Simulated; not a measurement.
```xyz
9

B     0.432   -0.805    0.877
C     0.551    0.716    0.384
Ge   -0.730    0.077   -0.940
O    -0.443   -1.450    0.061
H     0.978   -1.359    1.790
H     1.526    1.024    0.004
H     0.190    1.476    1.078
H    -0.296   -0.164   -2.396
H    -2.210    0.485   -0.858
```

The species carries charge 0 and has multiplicity 1.

(1) List the PBE/def2-TZVPP orbital energies in eV (the Gaussian-basis code of the program). (An estimate is asked.)

Answers

(1) The program gave: Occupied: -10805.04, -1338.35, -1191.79, -1191.76, -1191.74, -510.24, -268.70, -177.33, -162.98, -114.50, -114.38, -114.36, -30.39, -30.24, -30.24, -30.18, -30.17, -24.59, -17.21, -13.60, -11.48, -10.60, -10.47, -9.28, -8.93, -7.90, -7.27, -6.63. Lowest empty: -1.18, -1.04, -0.01, 0.26, 1.18, 1.73, 2.03, 2.13.
